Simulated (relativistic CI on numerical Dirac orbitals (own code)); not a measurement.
## Calculated levels, Th XLII

These numbers are calculated, not measured: Dirac-Coulomb-Breit CI, orbitals from a KLI potential per configuration, QED by a radiative potential, unscaled Slater integrals (own radial code, finite nucleus).

Configuration list (outside the closed core [Ar] 3d10): 4s²4p⁶4d¹⁰4f³, 4s²4p⁶4d⁹4f⁴, 4s²4p⁶4d¹⁰4f²5s, 4s²4p⁵4d¹⁰4f⁴, 4s²4p⁶4d¹⁰4f²5p, 4s²4p⁶4d¹⁰4f5s², 4s4p⁶4d¹⁰4f⁴, 4s²4p⁶4d¹⁰4f5s5p, 4s²4p⁶4d¹⁰4f²5d, 4s²4p⁶4d⁹4f³5s, 4s²4p⁶4d⁹4f²5s², 4s²4p⁶4d¹⁰4f²6s, 4s4p⁶4d¹⁰4f²5s². Levels of other configurations are missing.

```tsv
No.	Configuration	Term	J	E (cm⁻¹)	%	Lifetime (s)
41	4s²4p⁶4d¹⁰4f³	²F°	7/2	488894	71	1.37e-05
42	4d⁹4f⁴(3H)	⁴H	9/2	2287399	21	7.43e-10
43	4d⁹4f⁴(5I)	⁶H	7/2	2297245	23	5.46e-10
44	4d⁹4f⁴(5I)	⁶H	5/2	2317684	33	7.98e-10
45	4d⁹4f⁴(3H)	⁴I	11/2	2319424	20	8.93e-10
46	4d⁹4f⁴(5I)	⁶G	3/2	2326921	58	1.42e-09
47	4d⁹4f⁴(3F)	⁴P	1/2	2340542	34	5.59e-10
48	4d⁹4f⁴(3F)	⁴D	3/2	2347407	21	1.32e-09
49	4s²4p⁶4d⁹4f⁴	⁴K	13/2	2353610	19	2.04e-09
50	4d⁹4f⁴(3F)	⁴D	5/2	2357517	18	6.29e-10
51	4d⁹4f⁴(5I)	⁶H	11/2	2360488	27	5.36e-10
52	4s²4p⁶4d⁹4f⁴	⁴F	9/2	2369193	16	6.12e-10
53	4d⁹4f⁴(5I)	⁶H	9/2	2379379	33	4.41e-10
54	4d⁹4f⁴(5I)	⁶I	13/2	2379989	32	1.22e-09
55	4d⁹4f⁴(5F)	⁶F	7/2	2387884	23	5.49e-10
56	4d⁹4f⁴(5F)	⁶P	3/2	2388738	35	1.24e-09
57	4s²4p⁶4d⁹4f⁴	⁴I	9/2	2391918	16	5.09e-10
58	4d⁹4f⁴(5G)	⁶F	5/2	2392055	34	5.89e-10
59	4d⁹4f⁴(5I)	⁶K	15/2	2397328	26	1.59e-09
60	4d⁹4f⁴(5I)	⁶G	7/2	2399950	26	1.01e-10
61	4d⁹4f⁴(5I)	⁶G	5/2	2403536	31	3.15e-10
62	4d⁹4f⁴(3F)	⁴F	7/2	2407156	16	6.17e-10
63	4d⁹4f⁴(5G)	⁶H	13/2	2407757	24	8.47e-10
64	4d⁹4f⁴(5I)	⁴K	11/2	2413797	37	4.46e-10
65	4d⁹4f⁴(3K)	⁴H	7/2	2416308	40	3.45e-10
66	4d⁹4f⁴(3K)	⁴L	17/2	2417378	23	6.41e-10
67	4d⁹4f⁴(3G)	⁴D	5/2	2424435	26	5.12e-10
68	4d⁹4f⁴(5G)	⁶F	1/2	2425366	32	1.34e-10
69	4d⁹4f⁴(3K)	⁴K	15/2	2425926	23	2.86e-09
70	4d⁹4f⁴(3G)	⁴G	11/2	2426194	22	4.62e-10
```

Energies count from the lowest computed level; ° marks odd parity; lifetimes are radiative, by E1, M1, E2, M2 decay to levels of this space only. Percentages are summed over parent terms; the parents shown are those of the largest component, closed shells are left out there.

The mean weight of the leading LS term, summed over parents, in these 30 levels is 29 %, and that of the leading jj configuration (from the same eigenvectors) 77 %, so jj coupling describes them better and the LS labels are nominal.

At this charge energies of transitions that change n are usually good to better than 1 %, and those within a shell (Δn = 0) to a few per cent.

LS names give the leading component of a level, which can be under half, so a name can repeat, a term be missing and a line seem to break the LS rules.

Time and hardware: the calculation behind this took 2.8 s on one thread (processor not recorded).
